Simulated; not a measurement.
Coupled-cluster diagnostics for Cu(C2H4)(SiH3) (C2H7CuSi).

Geometry of the singlet (PBE0-D4/def2-SVP):

```xyz
11

Cu   -0.038    0.088    0.069
C     0.327   -1.866   -0.703
C     0.883   -0.957   -1.546
H     0.912   -2.341    0.092
H    -0.682   -2.259   -0.870
H     0.342   -0.585   -2.423
H     1.935   -0.667   -1.461
Si   -0.770    1.804    1.430
H    -1.457    1.333    2.688
H    -1.772    2.732    0.793
H     0.319    2.719    1.931
```

Correlated methods freeze 16 core orbitals.

Estimate the CCSD(T) correlation energy, the shares of MP2 and (T), T1 and the reference's ⟨S²⟩ for: charge 0, singlet, own geometry in def2-TZVP; and the rough time on 4 threads of Arm Neoverse V1 on a shared host.


```tsv
state	basis	correlation (eV)	MP2 share (%)	(T) share (%)	T1	⟨S²⟩ (pure)	wall time	remarks
charge 0, singlet, own geometry	def2-TZVP	-25.593	97.7	4.2	0.024	0.00 (0.00)	47 s	test for broken spin undecided
```
Customary marks for T1 are 0.02 (closed shells), 0.045 (open shells) and about 0.05 (3d metals). T1 exceeds 0.02 in 1 of 1 rows and 0.045 in 0; the higher it lies, the less the single-reference result can be trusted.
